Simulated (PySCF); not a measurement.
Vertical excitations of a molecule C₆H₁₈OSi₂ from TDA-PBE/def2-SVP run with PySCF, as energy in eV (oscillator strength): 6.67 (0.037), 6.82 (0.038), 7.41 (0.001), 7.48 (0.000), 7.50 (0.008), 7.54 (0.000). Lowest triplet (TDA): 6.57 eV. The structure is a stationary point at B3LYP-D3(BJ)/def2-SVP. Other conformers were not sampled.

**Question.** Identify the compound among the candidates.
A) C[Si](C)(C)C[Si](C)(C)O
B) CO[Si](C)(C)[Si](C)(C)C
C) C[Si](C)(C)O[Si](C)(C)C
D) C[SiH](C)CC[Si](C)(C)O

**Answer.** C, C[Si](C)(C)O[Si](C)(C)C
